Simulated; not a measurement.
Ionisation ladder of indium, from In44+ to In48+. Each ion is in the ground configuration listed by NIST, and IE = E(next ion) - E(this ion), with E = 0 for the bare nucleus. All-electron calculation, Dirac Kohn-Sham, PBE, spin-unpolarised, spherical densities, point nucleus; open shells are shared between the two j in proportion to 2j + 1. Program: a radial shooting solver on a logarithmic mesh with Libxc functionals.

species  configuration  IE, Delta-SCF (eV)  -e(HOMO) (eV)   HOMO  <r> HOMO (bohr)  IE, NIST (eV)       kind  error (eV)
In44+     [He] 2s2 2p1              7287.5         7096.4  2p3/2            0.106           7442  semi-emp.      -154.5
In45+         [He] 2s2              7775.6         7683.9  2s1/2            0.120           7754  semi-emp.       +21.6
In46+         [He] 2s1              7954.2         7866.4  2s1/2            0.120         7953.1     theory        +1.0
In47+             [He]               32978          32589  1s1/2           0.0295        32837.6     theory      +140.6
In48+              1s1               33705          33361  1s1/2           0.0293        33750.4     theory       -45.6

Reference values: NIST Atomic Spectra Database (exp. = measured, semi-emp. = semi-empirical, theory = theoretical value adopted there). The ionisation energy per charge of the ion left behind rises most, in proportion, at In47+ ([He]), from 169.24 to 687.05 eV. Spin polarisation and multiplet splitting are left out, so open shells lie too high by an amount that depends on their filling. Sharing an open shell by 2j + 1 raises it above the true ground level by a part of the spin-orbit splitting, which enters the differences from NIST. Nuclear size, the Breit interaction and QED, all absent here, shift the 1s and 2s values of heavy ions.

Beside tabulated values, note that spin-unpolarised runs miss the spin-polarisation part of the exchange energy of open shells.

Time and hardware: 5 timed runs behind this took 0.01 to 0.04 s of wall time each (median 0.02 s), on one thread (processor not recorded).
